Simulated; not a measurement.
Reactions of `N[SiH2][SiH2]CO`.

Program: an electronic-structure code. Geometries: PBE0-D4/def2-TZVP. ΔE: electronic, gas phase. CCSD(T)/CBS is the MP2 limit (def2-TZVPP, def2-QZVPP) plus CCSD(T) − MP2 in def2-TZVPP, frozen cores. This one scheme is used for every species, atoms too. Functionals use def2-TZVPP. B3LYP here is the variant with VWN-RPA as its local correlation; programs differ in this. No spin–orbit coupling; open shells (•) take unrestricted orbitals. Spin–orbit coupling would lower the free atoms: a little for C, O, Si. One conformer a species, not always the lowest.

```
                                                             reaction  r2SCAN-D4 (eV)  B2PLYP (eV)  B3LYP-D4 (eV)  CCSD(T)/CBS(def2) (eV)
`N[SiH2][SiH2]CO` + `CO[SiH](C)C` → `CO[SiH2][SiH2]N` + `C[SiH](C)CO`            0.19         0.17           0.16                    0.17
`N[SiH2][SiH2]CO` + `NC(F)[SiH3]` → `N[SiH2]C(F)[SiH3]` + `N[SiH2]CO`           -0.86        -0.92          -0.89                   -0.95
          `N[SiH2][SiH2]CO` + `NCOC=O` → `O=CO[SiH2]CO` + `NC[SiH2]N`           -1.24        -1.36          -1.30                   -1.40
                               `N[SiH2][SiH2]CO` → `C[SiH](N)[SiH2]O`           -2.09        -2.08          -2.05                   -2.11
                      `N[SiH2][SiH2]CO` → C• + 9 H• + N• + O• + 2 Si•           48.51        47.97          48.66                   48.70
                                `N[SiH2][SiH2]CO` → `N[SiH2]OC[SiH3]`           -1.18        -1.30          -1.24                   -1.25
```

Largest T1 diagnostic: 0.015, for `NCOC=O`.

Wall times of runs on species here (10 to 15 atoms): PBE0-D4/def2-TZVPP single point (12 runs), 1.7 to 4.2 s each; B3LYP-D4/def2-TZVPP single point (12 runs), 2.6 to 7 s each; PBE0-D4/def2-TZVP relaxation (12 runs), 22 to 75 s each; CCSD(T)/def2-TZVPP single point (12 runs), 80 s to 18 min each. They ran on 2 to 4 threads of various AMD EPYC, Arm Neoverse and Intel Xeon processors (where recorded). Some hosts were shared with other jobs. The program was a development build.
